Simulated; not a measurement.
Q: Coulomb parameter of the 3d shell of neutral iron in the model configuration [Ar] 3d6.5 4s1.5, as a second difference U = [E(n + 0.5) + E(n - 0.5) - 2 E(n)] / (0.5)^2 with all orbitals relaxed. "Bare": the charge of the atom changes with n. "Screened": the 4s shell takes up the change at fixed total charge, which measures U(3d,3d) + U(4s,4s) - 2 U(3d,4s). Calculated with a radial shooting solver on a logarithmic mesh with Libxc functionals: Dirac Kohn-Sham, PBE, spin-unpolarised, spherical densities, finite nucleus; open shells are shared between the two j in proportion to 2j + 1; Fermi nuclear charge, rms radius 3.7377 fm. Estimate both.

A: U(bare) = 10.939 eV, U(screened by 4s) = 2.654 eV. The step up makes a negative ion, whose loosely bound charge lowers the bare value.

Timing: 5 timed runs behind this needed 0.1 to 0.15 s of wall time each (median 0.1 s), on one thread (processor not recorded).
